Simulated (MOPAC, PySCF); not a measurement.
C$_{9}$H$_{9}$B$_{2}$N, SMILES `n1c2c(ccc(B)c2)ccc1B`, neutral singlet in the gas phase. 

Cartesian coordinates (Å):
SMILES: Bc1ccc2ccc(B)nc2c1
```xyz
21

B      3.7715     0.6913    -0.7094
C      2.3904     0.1304    -0.3011
C      2.2538    -1.1554     0.3327
C      1.0203    -1.6632     0.6996
C     -0.1680    -0.9135     0.4564
C     -1.4699    -1.3679     0.8037
C     -2.5581    -0.5605     0.5228
C     -2.3747     0.7190    -0.1093
B     -3.5873     1.6434    -0.4318
N     -1.1476     1.1644    -0.4451
C     -0.0677     0.3835    -0.1778
C      1.2239     0.8694    -0.5409
H      4.7835     0.0477    -0.4977
H      3.8503     1.7808    -1.2453
H      3.1654    -1.7425     0.5253
H      0.9365    -2.6495     1.1831
H     -1.5917    -2.3500     1.2881
H     -3.5788    -0.8831     0.7781
H     -3.4022     2.7197    -0.9588
H     -4.7145     1.2774    -0.1510
H      1.2649     1.8586    -1.0217
```
Charge 0, spin multiplicity 1.

All levels are single points at this geometry (PBE-D3(BJ)/def2-SVP); Pople sets use spherical d functions. Orbital energies aren't observables, and empty levels follow the basis.

```tsv
level	HOMO (eV)	LUMO (eV)	gap (eV)	dipole (D)	vertical IE, Delta-SCF (eV)
PBE-D3(BJ)/def2-TZVP in PySCF	-6.10	-3.67	2.44	3.36	–
B3LYP/3-21G in PySCF	-6.86	-2.67	4.19	3.31	–
B3LYP/6-311+G** in PySCF	-7.02	-2.98	4.03	3.27	–
B3LYP/6-31G* in PySCF	-6.71	-2.62	4.09	3.21	8.48
BP86/6-31G* in PySCF	-5.91	-3.43	2.47	3.32	–
M06-2X/6-31G* in PySCF	-7.92	-1.68	6.24	2.96	–
PBE/6-31G* in PySCF	-5.79	-3.35	2.44	3.31	8.43
SVWN5/6-31G* in PySCF	-5.88	-3.59	2.29	3.39	–
HF/3-21G in PySCF	-8.68	0.92	9.60	3.08	–
HF/6-31G* in PySCF	-8.48	1.01	9.49	2.95	–
HF/STO-3G in PySCF	-6.72	4.16	10.89	2.34	–
AM1 in MOPAC	-9.16	-0.81	8.36	2.13	–
PM7 in MOPAC	-9.29	-1.34	7.95	2.35	–
```
